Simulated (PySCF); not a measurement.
Telling isomers of C$_{6}$H$_{9}$ClO$_{2}$Si apart by NMR

[PySCF: σ from GIAO-PBE0/pcSseg-1; structure optimised with GFN2-xTB; a single conformation; fast rotation and ring inversion assumed for equivalent nuclei; non-relativistic Hamiltonian; no solvent model]

Shifts are taken against calculated references (same method and geometry level): TMS for ¹H (31.72 ppm) and ¹³C (186.93 ppm). Where no couplings were computed, multiplicities follow the n + 1 count of equivalent neighbours, and m marks all less simple cases (inequivalent or close neighbours, rings, F or P nearby). Shifts are as computed. Against solution values, carbons near 30 ppm lie about +3 ppm off and those near 130 ppm about +5 ppm. Of 1211 compounds with measured shifts, 218 miss one by over three times the rms of a fit or turn the order of signals round; such compounds aren't used in these exercises.

(1) Tabulate the signals of `C/C(C=O)=C(/C=O)C[SiH2]Cl`, `O=CO[C@@H]1C=CCC[Si@H]1Cl` and their relative energies.

(2) What is the quickest way to tell C/C(C=O)=C(/C=O)C[SiH2]Cl from O=CO[C@@H]1C=CCC[Si@H]1Cl?

Results:

(1) 
| SMILES | carbon types | δC | δH | E rel. (kcal/mol) |
| --- | --- | --- | --- | --- |
| C/C(C=O)=C(/C=O)C[SiH2]Cl | 2×C 2×CH 1×CH2 1×CH3 | 202.6, 191.3, 160.7, 154.1, 29.2, 13.4 | 10.84 (s, 1H), 10.75 (s, 1H), 5.35 (t, 2H), 2.25 (s, 3H), 2.23 (t, 2H) | 15.1 |
| O=CO[C@@H]1C=CCC[Si@H]1Cl | 4×CH 2×CH2 | 168.5, 138.9, 133.2, 70.8, 30.1, 20.9 | 8.05 (s, 1H), 5.96 (m, 1H), 5.88 (m, 1H), 5.69 (m, 1H), 4.70 (m, 1H), 2.60 (m, 1H), 2.43 (m, 1H), 1.06 (m, 1H), 0.99 (m, 1H) | 0.0 |

Energies are electronic energies at PBE0/pcSseg-1 on these geometries, without zero-point or thermal terms, each for the one conformer computed, which needn't be the lowest.

(2) Both give the same number of carbon signals, but DEPT or the intensities differ. The first has a β carbon of a C=C–C=O unit (C) at 160.7 ppm, the second an allylic sp3 CH bonded to O and Si at 70.8 ppm. Their most deshielded carbons lie at 202.6 and 168.5 ppm. In the proton spectra the most deshielded non-exchanging signals are 10.84 (s, 1H) and 8.05 (s, 1H).

Of two timed runs behind this (PBE0/pcSseg-1 NMR shielding; inputs of 19 atoms), the shorter needed 2.1 min of wall time and the longer 3.2 min, on one thread of Intel Xeon at 2.5 GHz. The hosts were shared with other jobs.
